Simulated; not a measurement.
Values are calculated unless marked as measured or tabulated.
Polarisability of the francium ion Fr7+, [Hg], at imaginary frequency. Level of theory: scalar-relativistic Kohn-Sham, PBE, spin-polarised, spherical densities, finite nucleus; Fermi nuclear charge, rms radius 5.6951 fm (a radial shooting solver on a logarithmic mesh with Libxc functionals). Response by self-consistent Sternheimer equations with the Hartree and adiabatic LDA kernel, the relativistic mass of each level held fixed and spin-orbit coupling left out.

| w (hartree) | alpha1(iw) (bohr^3) | alpha2(iw) (bohr^5) |
|---|---|---|
| 0.00266 | 3.770 | 5.642 |
| 0.0143 | 3.769 | 5.642 |
| 0.0360 | 3.766 | 5.640 |
| 0.0697 | 3.754 | 5.635 |
| 0.118 | 3.726 | 5.620 |
| 0.186 | 3.664 | 5.586 |
| 0.280 | 3.542 | 5.517 |
| 0.413 | 3.321 | 5.378 |
| 0.605 | 2.966 | 5.110 |
| 0.892 | 2.478 | 4.620 |
| 1.35 | 1.916 | 3.814 |
| 2.12 | 1.349 | 2.722 |
| 3.59 | 0.8029 | 1.584 |
| 6.94 | 0.3438 | 0.6692 |
| 17.5 | 0.08835 | 0.1464 |

Static values: alpha1 = 3.770 bohr^3 (0.5586 angstrom^3; uncoupled 6.705), alpha2 = 5.642 bohr^5, alpha3 = 21.15 bohr^7. C6 = 15.86, C8 = 140.4, triple-dipole C9 = 39.86 atomic units. One-pole (London) frequency 4 C6 / (3 alpha1^2) = 1.488 hartree, against 3.767 for minus the highest occupied eigenvalue.

The run behind this took 1.9 s on one thread (processor not recorded).
